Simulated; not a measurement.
Effect of the nuclear size on neutral darmstadtium, [Rn] 5f14 6d9 7s1. All-electron calculation, Dirac Kohn-Sham, relativistic LDA (MacDonald-Vosko exchange, VWN5 correlation), spin-unpolarised, spherical densities, finite nucleus; open shells fill j = l - 1/2 first; Fermi nuclear charge, rms radius 6.05 fm. Program: a radial shooting solver on a logarithmic mesh with Libxc functionals. The rms radius is varied about that value; shifts are against it.

[
 {"rms radius (fm)": "5.0657", "total energy shift (eV)": "-660", "density at nucleus (e/bohr^3)": "3.336e+07", "1s1/2 shift (meV)": "-236000", "2s1/2 shift (meV)": "-49000", "6s1/2 shift (meV)": "-236", "6p1/2 shift (meV)": "-30.4", "7s1/2 shift (meV)": "-24.2", "6d5/2 shift (meV)": "4.52", "7p1/2 (empty) shift (meV)": "-0.681"},
 {"rms radius (fm)": "5.6467", "total energy shift (eV)": "-273", "density at nucleus (e/bohr^3)": "3.031e+07", "1s1/2 shift (meV)": "-97600", "2s1/2 shift (meV)": "-20300", "6s1/2 shift (meV)": "-97.7", "6p1/2 shift (meV)": "-12.6", "7s1/2 shift (meV)": "-9.98", "6d5/2 shift (meV)": "1.87", "7p1/2 (empty) shift (meV)": "-0.284"},
 {"rms radius (fm)": "6.0522", "total energy shift (eV)": "0", "density at nucleus (e/bohr^3)": "2.852e+07", "1s1/2 shift (meV)": "0.000", "2s1/2 shift (meV)": "0.000", "6s1/2 shift (meV)": "0.000", "6p1/2 shift (meV)": "0.000", "7s1/2 shift (meV)": "0.000", "6d5/2 shift (meV)": "0.000", "7p1/2 (empty) shift (meV)": "0.000"},
 {"rms radius (fm)": "6.4577", "total energy shift (eV)": "275", "density at nucleus (e/bohr^3)": "2.693e+07", "1s1/2 shift (meV)": "98500", "2s1/2 shift (meV)": "20400", "6s1/2 shift (meV)": "98.4", "6p1/2 shift (meV)": "12.8", "7s1/2 shift (meV)": "10.0", "6d5/2 shift (meV)": "-1.89", "7p1/2 (empty) shift (meV)": "0.288"},
 {"rms radius (fm)": "7.4079", "total energy shift (eV)": "928", "density at nucleus (e/bohr^3)": "2.385e+07", "1s1/2 shift (meV)": "332000", "2s1/2 shift (meV)": "68700", "6s1/2 shift (meV)": "331", "6p1/2 shift (meV)": "43.3", "7s1/2 shift (meV)": "33.8", "6d5/2 shift (meV)": "-6.36", "7p1/2 (empty) shift (meV)": "0.982"}
]

Slopes of the eigenvalues against <r^2> in GHz/fm^2, as finite differences over the two radii next to the reference (eigenvalue slopes, not the field-shift constants of lines): 1s1/2 4830000, 2s1/2 1000000, 6s1/2 4830, 6p1/2 626, 7s1/2 493, 6d5/2 -92.5, 7p1/2 (empty) 14.1.

Timing: 5 timed runs behind this took 0.23 to 0.26 s of wall time each (median 0.25 s), on one thread (processor not recorded).
